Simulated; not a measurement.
Compare A (`CC[N]([GeH3])[SiH](C)C`) with its isomer B (`C[N]([GeH3])[Si](C)(C)C`).

Calculated with an electronic-structure code (gas phase, PBE0-D4/def2-TZVP geometries, no zero-point term in ΔE). CBS: MP2 limit from def2 TZ/QZ plus the TZ coupled-cluster correction, frozen cores. DFT in def2-TZVPP. For Ge outer-core shells are correlated without core-valence functions, which leaves a few kJ/mol of doubt a bond. Scalar relativity is left out up to krypton. Each species was taken in one conformer, which may not be the lowest.

Task: Which is lower in electronic energy at CCSD(T)/CBS, and by how much? (Best estimate.)

Result: Computed: B, by 8.6 kcal/mol.

Task: Give E(B) − E(A) in kcal/mol with PBE-D4, CCSD(T)/def2-TZVPP, BLYP-D4, MP2/def2-TZVPP, CCSD/def2-TZVPP, CCSD(T)/def2-SVP, LDA (SPW92). (Estimate.)

Result: the program gave: PBE-D4 -8.9, CCSD(T)/def2-TZVPP -8.4, BLYP-D4 -8.8, MP2/def2-TZVPP -8.9, CCSD/def2-TZVPP -8.2, CCSD(T)/def2-SVP -5.4, LDA (SPW92) -8.2. None reverses the order clearly.

Largest T1 diagnostic: 0.011.

Leaving LDA and LC-ωPBE aside and taking each functional with its dispersion term where it has one, the values, not all of them listed here, spread over 1.0 kcal/mol, from r2SCAN-D4 to ωB97X-V. In def2-TZVPP, CCSD(T) changes the Hartree–Fock value by −1.4 kcal/mol (the triples alone add −0.1 kcal/mol) and MP2 changes it by −1.8 kcal/mol.

Wall-clock times of runs on species here (22 atoms): CCSD(T)/def2-SVP single point (2 runs), 11 to 12 s each; r2SCAN-D4/def2-TZVPP single point (2 runs), 13 to 20 s each; BLYP-D4/def2-TZVPP single point (2 runs), 13 to 29 s each; PBE0-D4/def2-TZVP relaxation (2 runs), 33 to 62 s each. They ran on one NVIDIA H100 GPU, with 5 threads of AMD EPYC 7R13. The hosts and some GPUs were shared, so the times are rough. The program was a development build.
